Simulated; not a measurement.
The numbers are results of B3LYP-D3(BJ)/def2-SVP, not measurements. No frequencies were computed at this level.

Input:
```yaml
crystal:
  periodic: [false, false, false]
  atoms:
    - { symbol: Al, position_ang: [0.1472, 0.1018, 0.1295] }
    - { symbol: Al, position_ang: [0.1211, -1.2756, -2.1396] }
    - { symbol: Al, position_ang: [-1.2918, -2.1377, 0.1167] }
    - { symbol: Al, position_ang: [-2.1027, 0.1296, -1.2767] }
    - { symbol: Al, position_ang: [0.124, -1.2777, 2.3775] }
    - { symbol: Al, position_ang: [-1.2755, 2.3949, 0.1229] }
    - { symbol: Al, position_ang: [2.3991, 0.1254, -1.2729] }
    - { symbol: Al, position_ang: [0.1423, 1.5313, -2.1425] }
    - { symbol: Al, position_ang: [1.5234, -2.1299, 0.1447] }
    - { symbol: Al, position_ang: [-2.1386, 0.125, 1.5338] }
    - { symbol: Al, position_ang: [0.1179, 1.5229, 2.3969] }
    - { symbol: Al, position_ang: [1.5311, 2.391, 0.132] }
    - { symbol: Al, position_ang: [2.3613, 0.1376, 1.5142] }
    - { symbol: H, position_ang: [-1.6588, -1.6387, -1.6366] }
basis:
  gaussian: { orbitals: def2-svp }
hamiltonian:
  xc: b3lyp
  dispersion: d3bj
relax:
  max_steps: 150
```

Output:

```
Functional definition: B3LYP
2250 factors; integrals over basis functions are off by at most 3.9e-4 eV
mean field evaluation 1: about -85744.3824 eV, gradient 5.8e1 eV
mean field evaluation 2: about -85674.3414 eV, gradient 1.4e2 eV
mean field evaluation 4: about -85747.6761 eV, gradient 4.7e1 eV
mean field evaluation 8: about -85756.8860 eV, gradient 1.7e-1 eV
mean field evaluation 16: about -85756.8890 eV, gradient 4.6e-4 eV
mean field -85756.88903175 eV, -3151.5075438096 hartree, gradient 2.3e-6 eV, S^2 0.000000; 0 other end points of the search recorded, 0 dependent functions left out
reference -85756.88932768 eV, -3151.5075546850 hartree; 85, 85 occupied and 154, 154 virtual orbitals, 2250 factors
relax step   1: F+E_penalty+E_count = -85759.59518597 eV  Δ(F+E_penalty+E_count) = +0.000e0 eV  max|allowed force component| = 7.679e-1 eV/Å  Δτ_max = 0.0000 Å  (36 SCF iters, accepted)
these checks for a lower state are left out or cut short: starts, cluster_reference, orbital_swaps, neighbouring_geometries, increment
2250 factors; integrals over basis functions are off by at most 4.1e-4 eV
mean field -85757.02159661 eV, -3151.5124154784 hartree, gradient 1.7e-5 eV, S^2 0.000000; 0 other end points of the search recorded, 0 dependent functions left out
reference -85757.02189192 eV, -3151.5124263307 hartree; 85, 85 occupied and 154, 154 virtual orbitals, 2250 factors
relax step   2: F+E_penalty+E_count = -85759.71946766 eV  Δ(F+E_penalty+E_count) = -1.243e-1 eV  max|allowed force component| = 2.856e-1 eV/Å  Δτ_max = 0.1957 Å  (38 SCF iters, accepted)
these checks for a lower state are left out or cut short: starts, cluster_reference, orbital_swaps, neighbouring_geometries, increment
2250 factors; integrals over basis functions are off by at most 4.1e-4 eV
mean field evaluation 32: about -85757.1186 eV, gradient 2.9e-4 eV
mean field -85757.11863076 eV, -3151.5159814178 hartree, gradient 1.6e-5 eV, S^2 0.000000; 0 other end points of the search recorded, 0 dependent functions left out
reference -85757.11892741 eV, -3151.5159923194 hartree; 85, 85 occupied and 154, 154 virtual orbitals, 2250 factors
relax step   3: F+E_penalty+E_count = -85759.81735427 eV  Δ(F+E_penalty+E_count) = -9.789e-2 eV  max|allowed force component| = 1.073e-1 eV/Å  Δτ_max = 0.1588 Å  (36 SCF iters, accepted)
these checks for a lower state are left out or cut short: starts, cluster_reference, orbital_swaps, neighbouring_geometries, increment
2250 factors; integrals over basis functions are off by at most 4.1e-4 eV
mean field -85757.13270379 eV, -3151.5164985921 hartree, gradient 2.3e-5 eV, S^2 0.000000; 0 other end points of the search recorded, 0 dependent functions left out
reference -85757.13300044 eV, -3151.5165094935 hartree; 85, 85 occupied and 154, 154 virtual orbitals, 2250 factors
relax step   4: F+E_penalty+E_count = -85759.82867324 eV  Δ(F+E_penalty+E_count) = -1.132e-2 eV  max|allowed force component| = 7.364e-2 eV/Å  Δτ_max = 0.0266 Å  (33 SCF iters, accepted)
these checks for a lower state are left out or cut short: starts, cluster_reference, orbital_swaps, neighbouring_geometries, increment
2250 factors; integrals over basis functions are off by at most 4.2e-4 eV
mean field -85757.14179891 eV, -3151.5168328315 hartree, gradient 1.4e-5 eV, S^2 0.000000; 0 other end points of the search recorded, 0 dependent functions left out
reference -85757.14209583 eV, -3151.5168437431 hartree; 85, 85 occupied and 154, 154 virtual orbitals, 2250 factors
relax step   5: F+E_penalty+E_count = -85759.83287259 eV  Δ(F+E_penalty+E_count) = -4.199e-3 eV  max|allowed force component| = 1.731e-2 eV/Å  Δτ_max = 0.0175 Å  (34 SCF iters, accepted)
these checks for a lower state are left out or cut short: starts, cluster_reference, orbital_swaps, neighbouring_geometries, increment
2250 factors; integrals over basis functions are off by at most 4.2e-4 eV
mean field -85757.14257541 eV, -3151.5168613675 hartree, gradient 1.4e-5 eV, S^2 0.000000; 0 other end points of the search recorded, 0 dependent functions left out
reference -85757.14287240 eV, -3151.5168722816 hartree; 85, 85 occupied and 154, 154 virtual orbitals, 2250 factors
relax step   6: F+E_penalty+E_count = -85759.83308724 eV  Δ(F+E_penalty+E_count) = -2.146e-4 eV  max|allowed force component| = 4.397e-3 eV/Å  Δτ_max = 0.0088 Å  (34 SCF iters, accepted)
2250 factors; integrals over basis functions are off by at most 4.2e-4 eV
mean field evaluation 64: about -85757.1426 eV, gradient 1.4e-2 eV
mean field -85757.14257541 eV, -3151.5168613675 hartree, gradient 1.4e-5 eV, S^2 0.000000; 1 other end points of the search recorded, 0 dependent functions left out
reference -85757.14287240 eV, -3151.5168722816 hartree; 85, 85 occupied and 154, 154 virtual orbitals, 2250 factors
Total energy: -85759.83338423 eV, -3151.6157467677 hartree
Atom 0 at     0.129288     0.129161     0.129660 Å, force     0.003199     0.004397     0.003622 eV/Å
Atom 1 at     0.214885    -1.250779    -2.150869 Å, force     0.001464    -0.000500    -0.002080 eV/Å
Atom 2 at    -1.254155    -2.149338     0.208853 Å, force    -0.001507    -0.002486     0.001857 eV/Å
Atom 3 at    -2.148278     0.216792    -1.255262 Å, force    -0.001429     0.000722     0.000016 eV/Å
Atom 4 at     0.150783    -1.260582     2.448191 Å, force     0.002465     0.001575     0.000391 eV/Å
Atom 5 at    -1.256819     2.449936     0.155984 Å, force     0.001987     0.000196     0.000718 eV/Å
Atom 6 at     2.450939     0.153671    -1.254693 Å, force     0.001450     0.001365     0.002221 eV/Å
Atom 7 at     0.096661     1.485207    -2.174783 Å, force    -0.001566     0.002497    -0.001811 eV/Å
Atom 8 at     1.481738    -2.177310     0.092214 Å, force     0.002023    -0.001946     0.000043 eV/Å
Atom 9 at    -2.177853     0.091115     1.480953 Å, force    -0.002397     0.001249     0.001085 eV/Å
Atom 10 at     0.023453     1.491335     2.402011 Å, force    -0.000022    -0.001969    -0.003165 eV/Å
Atom 11 at     1.495041     2.399643     0.029611 Å, force    -0.000916    -0.003806    -0.000135 eV/Å
Atom 12 at     2.398657     0.023101     1.496657 Å, force    -0.003724    -0.000117    -0.001156 eV/Å
Atom 13 at    -1.604339    -1.602051    -1.608627 Å, force    -0.001026    -0.001177    -0.001607 eV/Å
Dipole moment:    -0.060261    -0.060357    -0.060494 e Å
```

Cost: around 4 core-minutes (rough).
